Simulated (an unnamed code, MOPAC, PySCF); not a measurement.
Mg phthalocyanine, neutral singlet in the gas phase. 

Cartesian coordinates (Å):
```xyz
57

Mg     0.0000     0.0000    -0.0012
N      2.0187    -0.0004    -0.0002
N      2.4047     2.4037     0.0004
C      2.8100     1.1301     0.0005
C      2.8095    -1.1313     0.0004
C      4.2165     0.7103     0.0017
C      4.2162    -0.7121     0.0016
C      5.4181     1.4326     0.0029
C      5.4175    -1.4349     0.0027
C      6.6187     0.7059     0.0040
C      6.6184    -0.7086     0.0039
H      5.4043     2.5324     0.0029
H      5.4033    -2.5346     0.0025
H      7.5795     1.2427     0.0049
H      7.5790    -1.2458     0.0046
N      0.0004     2.0187    -0.0006
N     -2.4037     2.4047    -0.0010
C     -1.1301     2.8100    -0.0008
C      1.1313     2.8095    -0.0002
C     -0.7103     4.2165    -0.0007
C      0.7121     4.2162    -0.0003
C     -1.4326     5.4181    -0.0009
C      1.4349     5.4175    -0.0002
C     -0.7059     6.6187    -0.0007
C      0.7086     6.6184    -0.0004
H     -2.5324     5.4043    -0.0012
H      2.5346     5.4033     0.0001
H     -1.2427     7.5795    -0.0010
H      1.2458     7.5790    -0.0004
N     -2.0187     0.0004    -0.0015
N     -2.4047    -2.4037    -0.0017
C     -2.8100    -1.1301    -0.0016
C     -2.8095     1.1313    -0.0012
C     -4.2165    -0.7103    -0.0014
C     -4.2162     0.7121    -0.0011
C     -5.4181    -1.4326    -0.0013
C     -5.4175     1.4349    -0.0007
C     -6.6187    -0.7058    -0.0009
C     -6.6184     0.7087    -0.0005
H     -5.4043    -2.5323    -0.0015
H     -5.4032     2.5346    -0.0004
H     -7.5796    -1.2426    -0.0008
H     -7.5790     1.2459    -0.0002
N     -0.0004    -2.0187    -0.0012
N      2.4037    -2.4047     0.0001
C      1.1301    -2.8100    -0.0006
C     -1.1313    -2.8095    -0.0015
C      0.7103    -4.2165    -0.0006
C     -0.7121    -4.2162    -0.0012
C      1.4326    -5.4181     0.0000
C     -1.4349    -5.4175    -0.0012
C      0.7058    -6.6187     0.0000
C     -0.7087    -6.6184    -0.0006
H      2.5323    -5.4043     0.0004
H     -2.5346    -5.4033    -0.0016
H      1.2426    -7.5796     0.0003
H     -1.2459    -7.5790    -0.0007
```
Charge 0, spin multiplicity 1.

All levels are single points at this geometry (PBE-D3(BJ)/def2-SVP); Pople sets use spherical d functions. Orbital energies aren't observables, and empty levels follow the basis.

```
level                            HOMO (eV)  LUMO (eV)  gap (eV)  dipole (D)  vertical IE, Delta-SCF (eV)
-------------------------------  ---------  ---------  --------  ----------  ---------------------------
B3LYP-D3(BJ)/def2-SVP in unnamed     -5.17      -3.03      2.14        0.00                         6.23
PBE-D3(BJ)/def2-SVP in unnamed       -4.90      -3.47      1.42        0.00                         6.32
PBE0-D3(BJ)/def2-SVP in unnamed      -5.35      -3.02      2.33        0.00                            –
HF/STO-3G in PySCF                   -3.60       2.46      6.05        0.00                            –
AM1 in MOPAC                         -6.76      -2.16      4.60        0.00                            –
PM3 in MOPAC                         -7.15      -2.36      4.79        0.00                            –
PM6 in MOPAC                         -6.89      -2.40      4.49        0.00                            –
PM7 in MOPAC                         -6.86      -2.37      4.48        0.00                            –
```

The unnamed code is a first-principles code.
